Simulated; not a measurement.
The numbers below are computed, except where a source is named.
Isoelectronic series with 38 electrons, each ion in its NIST ground configuration. Level of theory: scalar-relativistic Kohn-Sham, BLYP, spin-polarised, spherical densities, finite nucleus; open shells are filled with parallel spins first (spin-orbit coupling, left out, can overturn this in heavy ions); Fermi nuclear charge, rms radius of each element as measured or else 0.836 A^(1/3) + 0.57 fm (a radial shooting solver on a logarithmic mesh with Libxc functionals). Total energies (hartree) and orbital eigenvalues (hartree) (* marks an orbital that is empty in some or all of the ions):

| ion | configuration | E (hartree) | 5s* | 4p | 4s | 3d |
|---|---|---|---|---|---|---|
| Sr | [Kr] 5s2 | -3179.94401 | -0.12406 | -0.82850 | -1.49326 | -4.69567 |
| Tc5+ | [Kr] 4d2 | -4280.59622 | -1.82879 | -3.94922 | -5.01473 | -11.59566 |
| Cd10+ | [Kr] 4d2 | -5564.33770 | -4.86280 | -9.12012 | -10.66573 | -21.81841 |
| I15+ | [Kr] 4d2 | -7034.78275 | -9.04308 | -16.00992 | -18.11332 | -34.96648 |
| Ce20+ | [Kr] 4d2 | -8697.1527 | -14.34789 | -24.58532 | -27.34984 | -50.97808 |
| Eu25+ | [Kr] 4d2 | -10557.7850 | -20.78568 | -34.84711 | -38.40942 | -69.83322 |
| Er30+ | [Kr] 4d2 | -12624.3008 | -28.37971 | -46.81015 | -51.34895 | -91.52812 |
| Ta35+ | [Kr] 4d2 | -14905.7039 | -37.16407 | -60.49764 | -66.24404 | -116.0674 |
| Pt40+ | [Kr] 4d2 | -17412.6884 | -47.18308 | -75.93906 | -83.18982 | -143.4612 |
| Bi45+ | [Kr] 4d2 | -20157.9546 | -58.49205 | -93.16928 | -102.3035 | -173.7229 |
| Ra50+ | [Kr] 4d2 | -23156.4824 | -71.15857 | -112.2283 | -123.7280 | -206.8694 |
| Np55+ | [Kr] 4d2 | -26427.5712 | -85.26838 | -133.1610 | -147.6453 | -242.9190 |
| Cf60+ | [Kr] 4d2 | -29993.1118 | -100.9236 | -156.0176 | -174.2726 | -281.8925 |
| Lr65+ | [Kr] 4d2 | -33881.3124 | -118.2537 | -180.8539 | -203.8875 | -323.8120 |
| Hs70+ | [Kr] 4d2 | -38128.9394 | -137.4249 | -207.7308 | -236.8500 | -368.6999 |

Cost: 15 timed runs behind this took 0.17 to 0.2 s of wall time each (median 0.19 s), on one thread (processor not recorded).
